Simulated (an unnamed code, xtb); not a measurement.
# Ranking isomers of CHF2Si−

5 gas-phase structures of CHF2Si−, found in a search over its isomers (lower ones may exist). Each was relaxed with GFN2-xTB:

A. `[CH-]=[Si](F)F`, a singlet
B. `F/C=[Si-]/F`, a singlet
C. `F/[C-]=[SiH]\F`, a singlet
D. `F/[C-]=[SiH]/F`, a singlet
E. `F/C=[Si-]\F`, a singlet

Question: Estimate their order in r2SCAN-D4/def2-SVPD energy at these geometries, lowest first.

Answer: Calculated order at r2SCAN-D4/def2-SVPD: A (0.000), E (0.433), B (0.488), C (2.224), D (2.507) eV.

Energies above the lowest of each column, in eV; the last columns are at B3LYP-D3(BJ)/def2-SVPD geometries and were run for some of them only (a dash: not run or not comparable):

```json
{"structure": "A", "GFN2-xTB": "0.000", "HF/STO-3G": "2.259", "r2SCAN-D4/def2-SVPD": "0.000", "B3LYP-D3(BJ)/def2-SVPD": "0.000", "CCSD(T)/def2-SVPD + ΔMP2/def2-TZVPPD": "0.000"}
{"structure": "E", "GFN2-xTB": "1.230", "HF/STO-3G": "0.000", "r2SCAN-D4/def2-SVPD": "0.433", "B3LYP-D3(BJ)/def2-SVPD": "0.271", "CCSD(T)/def2-SVPD + ΔMP2/def2-TZVPPD": "0.687"}
{"structure": "B", "GFN2-xTB": "1.076", "HF/STO-3G": "0.032", "r2SCAN-D4/def2-SVPD": "0.488", "B3LYP-D3(BJ)/def2-SVPD": "0.308", "CCSD(T)/def2-SVPD + ΔMP2/def2-TZVPPD": "0.745"}
{"structure": "C", "GFN2-xTB": "1.320", "HF/STO-3G": "2.584", "r2SCAN-D4/def2-SVPD": "2.224", "B3LYP-D3(BJ)/def2-SVPD": "–", "CCSD(T)/def2-SVPD + ΔMP2/def2-TZVPPD": "–"}
{"structure": "D", "GFN2-xTB": "1.141", "HF/STO-3G": "2.652", "r2SCAN-D4/def2-SVPD": "2.507", "B3LYP-D3(BJ)/def2-SVPD": "–", "CCSD(T)/def2-SVPD + ΔMP2/def2-TZVPPD": "–"}
```

CCSD(T)/def2-SVPD + ΔMP2/def2-TZVPPD puts A lowest of those it was run on; HF/STO-3G picks E. Frequencies (B3LYP-D3(BJ)/def2-SVPD) were run for A, B, E alone. The ΔMP2 step shifts differences by up to 0.286 eV, which makes them less sure. ΔMP2 is the change of the MP2 energy from the smaller to the larger basis.

Over these structures GFN2-xTB departs from r2SCAN-D4/def2-SVPD by 0.766 eV on average once a common shift is removed. The r2SCAN-D4/def2-SVPD energy: about 2.4 s on a shared host (unnamed code, xtb 6.7.1).

Hardware used for the timed runs behind this: one thread of Arm Neoverse V1. The machines were shared, and the unnamed code was a development build.
